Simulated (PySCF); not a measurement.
Am⁵⁴⁺: ionisation energy

Am⁵⁴⁺ [Kr] 4d5 (6S) → Am⁵⁵⁺ [Kr] 4d4 (5D), as a difference of total energies. Computed with PySCF 2.14 in an even-tempered Gaussian basis (18 s from 7.4 bohr⁻², ratio 2.5; 14 p from 9.7 bohr⁻², ratio 2.5; 8 d from 9.7 bohr⁻², ratio 2.5; 4 f from 43 bohr⁻², ratio 2.7; 3 g from 65 bohr⁻², ratio 2.7), with the spin-free X2C one-electron Hamiltonian (Gaussian nucleus). Correlated levels: outer shells: [Ar] 3d10 frozen; virtual orbitals above 40 to 60 times the deepest correlated orbital energy dropped. The calculations carry no spin-orbit coupling.

```
                method  ionisation energy (eV)
                   UHF                  3294.0
                   LDA                  3293.1
                   PBE                  3293.3
                  PBE0                  3294.0
                r2SCAN                  3294.8
    MP2 (outer shells)                  3293.9
SCS-MP2 (outer shells)                  3293.6
```

Spin-orbit coupling is strong in these open shells (close to jj coupling). The scalar numbers leave it out and a first-order estimate fails, so it can dominate the gap to the real levels.

Breit and QED terms and the two-electron picture change are absent.

For comparison: 3251 ± 5 eV (theoretical estimate listed by NIST; NIST Atomic Spectra Database, ionization energies).
